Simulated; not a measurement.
Reactions of `O[SiH](O)[O][AlH2]`.

Computed with an electronic-structure code on PBE0-D4/def2-TZVP structures; ΔE is electronic, products minus reactants. CCSD(T)/CBS adds triple-zeta CCSD(T) − MP2 to the extrapolated MP2 energy (def2 sets, frozen cores). This one scheme is used for every species, atoms too. Open shells (•) are unrestricted, without spin–orbit coupling. Spin–orbit coupling would lower the free atoms: a little for Al, O, Si. Each species was taken in one conformer, which may not be the lowest.

Order these by ΔE at CCSD(T)/CBS, lowest first. (An estimate is asked.)
A. `O[SiH](O)[O][AlH2]` + CH₃SH → `CS[SiH](O)O` + `[OH][AlH2]`
B. `O[SiH](O)[O][AlH2]` + `C[SiH](F)[SiH2]Cl` → `O[SiH](O)[SiH2]Cl` + `C[SiH](F)[O][AlH2]`
C. `O[SiH](O)[O][AlH2]` + `C[SiH](O)O` → `C[SiH](O)O[SiH](O)O` + `[OH][AlH2]`
D. `O[SiH](O)[O][AlH2]` + `N[SiH](Cl)Cl` → `O[SiH](O)N[SiH](Cl)Cl` + `[OH][AlH2]`
E. `O[SiH](O)[O][AlH2]` → Al• + 5 H• + 3 O• + Si•
F. `O[SiH](O)[O][AlH2]` + `BB([SiH3])S` → `O[SiH]([SiH3])[O][AlH2]` + `BB(O)S`
G. `O[SiH](O)[O][AlH2]` + H₂ → `O[SiH2][O][AlH2]` + H₂O

C (-2.3 kJ/mol), B (+7.9 kJ/mol), F (+29.2 kJ/mol), D (+59.9 kJ/mol), A (+74.0 kJ/mol), G (+100.1 kJ/mol), E (+3759.7 kJ/mol).

Largest T1 diagnostic: 0.018, for Al•.

Wall times of runs on species here: PBE0-D4/def2-TZVP vibrational analysis (11 runs), 0.15 s to 3.4 min each. They ran on 2 to 4 threads of various AMD EPYC, Arm Neoverse and Intel Xeon processors (where recorded). Some shared hosts; development build.
